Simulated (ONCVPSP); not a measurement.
O: excitation energies, all-electron against ONCV

- Element: oxygen
- Generator: ONCVPSP 4.0.1
- Type: optimised norm-conserving Vanderbilt (ONCV)
- Functional: PBEsol
- Relativity: scalar-relativistic
- Frozen core: [He]
- Valence charge: 6
- Reference configuration: 2s1 2p5
- Partial waves: 2s: rc 0.80 bohr, ncon 4, nbas 8, qcut 9.7 1/bohr, 2 projectors, debl 0.4 Ha; 2p: rc 1.85 bohr, ncon 4, nbas 9, qcut 9.3 1/bohr, 2 projectors, debl 2.5 Ha; d scattering state at 0.24 Ha: rc 1.65 bohr, ncon 4, nbas 9, qcut 5.8 1/bohr, 2 projectors, debl 2.4 Ha
- Local potential: polynomial inside 0.65 bohr (lpopt 4, dvloc0 0 Ha)
- Core correction: none

In the s channel the program set the typed energies aside and used -0.892, 0.250 Ha.

Energies are relative to the spin-unpolarised reference configuration 2s1 2p5; without spin polarisation the order of configurations can differ from experiment.

| valence configuration | charge | ΔE all-electron (eV) | error AE − PS (meV) |
| --- | --- | --- | --- |
| 2s2 2p4 | 0 | -14.854 | +4.7 |
| 2s2 2p3 | +1 | 1.505 | +149 |
| 2s2 2p2 | +2 | 34.983 | +648 |
| 2s2 2p1 | +3 | 88.690 | +1908 |

Levels in the configuration 2s2 2p4:

| level | all-electron (eV) | pseudo (eV) |
| --- | --- | --- |
| 2s | -23.809 | -23.760 |
| 2p | -8.974 | -8.917 |

Time and hardware: the ONCVPSP run behind this took 4.5 s (wall time) on one thread (processor not recorded).
